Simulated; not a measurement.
Zr3+, configuration [Kr] 4d1.

Method: scalar-relativistic Kohn-Sham, SCAN, spin-polarised, spherical densities, finite nucleus; open shells are filled with parallel spins first (spin-orbit coupling, left out, can overturn this in heavy ions); meta-GGA in the generalised Kohn-Sham scheme; Fermi nuclear charge, rms radius 4.2694 fm; computed with a radial shooting solver on a logarithmic mesh with Libxc functionals.

Energy parts (hartree):
part                       energy
total                 -3597.79460
kinetic                3699.48576
electron-nucleus      -8624.99426
Hartree                1441.67042
exchange-correlation   -113.95652

Orbitals (lengths in bohr, moments of r in powers of bohr; <r^-3> diverges for s and p1/2; r(max) is where P^2 peaks):
| orbital | occ. | eigenvalue (hartree) | r(max) | <r^-3> | <r^2> | <r^4> |
|---|---|---|---|---|---|---|
| 1s down | 1 | -657.5830 | 0.02414 | - | 0.001854 | 8.891e-06 |
| 1s up | 1 | -657.5827 | 0.02414 | - | 0.001854 | 8.891e-06 |
| 2s up | 1 | -92.46120 | 0.1368 | - | 0.03113 | 0.001672 |
| 2s down | 1 | -92.45638 | 0.1368 | - | 0.03112 | 0.001672 |
| 2p up | 3 | -82.45393 | 0.1095 | 2154 | 0.02456 | 0.001205 |
| 2p down | 3 | -82.45043 | 0.1095 | 2154 | 0.02456 | 0.001204 |
| 3s up | 1 | -16.19806 | 0.4076 | - | 0.2396 | 0.08944 |
| 3s down | 1 | -16.19609 | 0.4076 | - | 0.2397 | 0.08946 |
| 3p up | 3 | -12.90247 | 0.4020 | 347.4 | 0.2480 | 0.1012 |
| 3p down | 3 | -12.90006 | 0.4021 | 347.3 | 0.2480 | 0.1012 |
| 3d up | 5 | -7.52558 | 0.3483 | 45.02 | 0.2474 | 0.1216 |
| 3d down | 5 | -7.52116 | 0.3483 | 45.01 | 0.2474 | 0.1214 |
| 4s up | 1 | -3.07095 | 1.080 | - | 1.649 | 4.085 |
| 4s down | 1 | -3.04075 | 1.075 | - | 1.639 | 4.039 |
| 4p up | 3 | -2.22313 | 1.175 | 45.91 | 2.058 | 6.582 |
| 4p down | 3 | -2.18708 | 1.169 | 46.72 | 2.036 | 6.439 |
| 4d up | 1 | -1.03786 | 1.488 | 3.516 | 3.882 | 25.88 |

The highest occupied level is 4d up at -28.242 eV. The spin density at the nucleus is -1.270 e/bohr^3 (1s -0.005, 2s -0.237, 3s 0.220, 4s -1.249). The electron density at the nucleus is 7.604e+04 e/bohr^3 (large components only). Spin moment in Bohr magnetons: 1.

Run on one thread of a shared host, so times are rough (Intel(R) Xeon(R) Platinum 8259CL CPU @ 2.50GHz): 0.43 s of CPU time, 0.43 s wall, 16 iterations on 2213 mesh points.

Empty levels of this run are not shown, since the potential may be unsettled where no density lies.
